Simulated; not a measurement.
Sb7+, 44 electrons, occupied as [Kr] 4d8 (the NIST ground configuration).

All-electron calculation, scalar-relativistic Kohn-Sham, exchange-only r2SCAN, spin-polarised, spherical densities, finite nucleus; open shells are filled with parallel spins first (spin-orbit coupling, left out, can overturn this in heavy ions); meta-GGA in the generalised Kohn-Sham scheme; Fermi nuclear charge, rms radius 4.6802 fm. Program: a radial shooting solver on a logarithmic mesh with Libxc functionals.

Energy parts (hartree):
total: -6466.19482
kinetic: 6765.96206
electron-nucleus: -15473.29850
Hartree: 2405.98880
exchange: -164.84718

Orbitals (lengths in bohr, moments of r in powers of bohr):
orbital  occ.  eigenvalue (hartree)      <r>
1s down     1             -1119.669  0.02843
1s up       1             -1119.669  0.02843
2s up       1             -174.3195   0.1226
2s down     1             -174.2834   0.1226
2p up       3             -156.7769   0.1071
2p down     3             -156.7499   0.1071
3s up       1             -37.51187   0.3296
3s down     1             -37.50291   0.3295
3p up       3             -31.74941   0.3280
3p down     3             -31.73632   0.3279
3d up       5             -22.98184   0.3050
3d down     5             -22.95434   0.3050
4s up       1              -9.36548   0.7819
4s down     1              -9.25055   0.7818
4p up       3              -7.55488   0.8334
4p down     3              -7.43913   0.8338
4d up       5              -4.85840   0.9480
4d down     3              -4.74573   0.9516
5s up       0              -3.24984    1.726
5s down     0              -3.19881    1.745
5p up       0              -2.72782    1.913
5p down     0              -2.68995    1.936
4f up       0              -2.19430    1.388
4f down     0              -2.11608    1.437
5d up       0              -1.99492    2.332
5d down     0              -1.97406    2.357

The highest occupied level is 4d down at -129.14 eV. The density falls to 0.001 e/bohr^3 at r = 2.38 bohr.

Time and hardware: the calculation behind this took 0.23 s of wall time on one thread (processor not recorded).
